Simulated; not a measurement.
A set of 12 reactions (group exchange), with CCSD(T)/CBS values in kJ/mol:

```csv
reaction,ΔE
`[CH3][AlH][SiH2][SbH2]` + `CC` → `CC[SiH2][SbH2]` + `[CH3][AlH2]`,41.1
`C=NB(C)[SiH3]` + `COBF` → `COB(C)F` + `C=NB[SiH3]`,-5.9
`C[Se][SnH2][Cl]` + `BC=O` → `BC(C)=O` + `[Cl][SnH2][SeH]`,-47.8
`OB[Si](F)([SiH3])Cl` + `CO[SiH3]` → `CO[SiH2]BO` + `F[SiH]([SiH3])Cl`,-3.9
`N=C[SeH]` + `C#CC` → `C#CC[SeH]` + `C=N`,29.6
`N#[C][Sn]([Cl])([Cl])[Cl]` + `COCI` → `[Cl][Sn]([Cl])([Cl])[I]` + `COCC#N`,-118.6
`C=[CH][InH2]` + `O[SiH2][GeH2][OH]` → `C=C[SiH](O)[GeH2][OH]` + `[InH3]`,-25.4
`B[BH][GeH3]` + `F[SiH](F)F` → `F[Si](F)(F)[GeH3]` + `BB`,4.8
`[SiH3]CC[SiH2]Cl` + `O[SiH3]` → `O[SiH2]CC[SiH3]` + `[SiH3]Cl`,1.4
`[F][GeH2][GeH3]` + `C=C(N)Cl` → `N/C(Cl)=[CH]/[GeH3]` + `[F][GeH3]`,31.6
`C[SiH2][Se]C` + `FC(F)(F)C(Cl)Cl` → `C[SiH2]C(Cl)Cl` + `C[Se]C(F)(F)F`,77.2
`C[SiH](Cl)N[SiH2]Cl` + `C=O` → `O=C[SiH2]Cl` + `C[SiH](N)Cl`,89.8
```

Program: an electronic-structure code. Geometries: PBE0-D4/def2-TZVP. ΔE: electronic, gas phase. CCSD(T)/CBS adds triple-zeta CCSD(T) − MP2 to the extrapolated MP2 energy (def2 sets, frozen cores). This one scheme is used for every species. DFT in def2-TZVPP. B3LYP here is the variant with VWN-RPA as its local correlation; programs differ in this. def2 core potentials past Kr. For Ge, I, In, Sb, Se, Sn outer-core shells are correlated without core-valence functions, which leaves a few kJ/mol of doubt a bond. Scalar relativity is left out up to krypton. One conformer a species, not always the lowest. Close contacts that the SMILES don't draw, and that count in the energies: O···B 1.75 Å in `BC(C)=O`.

Give the mean, mean absolute and largest difference (level minus CCSD(T)/CBS, kJ/mol) for: PBE0-D4, B3LYP-D4, B2PLYP, PBE, r2SCAN, HF/def2-TZVPP, SCS-MP2/def2-TZVPP, CCSD/def2-TZVPP, CCSD(T)/def2-TZVPP, HF/def2-QZVPP, MP2/def2-QZVPP, SCS-MP2/def2-QZVPP, HF/CBS(def2), CCSD/CBS(def2). (Estimate.)

The program gave:
| level | mean | mean absolute | largest |
| --- | --- | --- | --- |
| PBE0-D4 | -1.1 | 5.8 | 12.0 |
| B3LYP-D4 | -1.5 | 4.3 | -9.5 |
| B2PLYP | -0.8 | 2.7 | -5.3 |
| PBE | -0.7 | 8.0 | -20.9 |
| r2SCAN | -0.8 | 5.9 | 14.5 |
| HF/def2-TZVPP | -2.0 | 7.2 | -28.8 |
| SCS-MP2/def2-TZVPP | 0.4 | 3.9 | -11.0 |
| CCSD/def2-TZVPP | 0.0 | 1.9 | -6.5 |
| CCSD(T)/def2-TZVPP | 0.6 | 1.8 | 10.8 |
| HF/def2-QZVPP | -2.1 | 7.5 | -29.7 |
| MP2/def2-QZVPP | 0.4 | 2.9 | -7.0 |
| SCS-MP2/def2-QZVPP | 0.0 | 3.2 | -11.0 |
| HF/CBS(def2) | -2.1 | 7.5 | -29.8 |
| CCSD/CBS(def2) | -0.6 | 1.7 | -5.5 |

The largest T1 diagnostic in the set is 0.021, for `BC=O` (customary mark 0.02).

CCSD(T)/CBS is a level of theory with its own doubt, and the functionals carry their triple-zeta basis error, so these figures describe this set and don't rank the functionals.

Wall times of runs on species here (4 to 15 atoms): PBE0-D4/def2-TZVPP single point (48 runs), 0.35 to 5.5 s each on 2 to 4 threads, plus one NVIDIA H100 GPU for 4 of the runs; MP2/def2-QZVPP single point (40 runs), 3.2 to 37 s each on 2 to 4 threads, plus one NVIDIA H100 GPU for 4 of the runs; CCSD(T)/def2-QZVPP single point (7 runs), 7 s to 6.2 min each on 2 threads, plus one NVIDIA H100 GPU for one of the runs; PBE0-D4/def2-TZVP vibrational analysis (39 runs), 4 s to 5.5 min each on 2 to 4 threads, plus one NVIDIA H100 GPU for 2 of the runs. They ran on various AMD EPYC, Arm Neoverse and Intel Xeon processors (where recorded). Some hosts and some GPUs were shared with other jobs. The program was a development build.
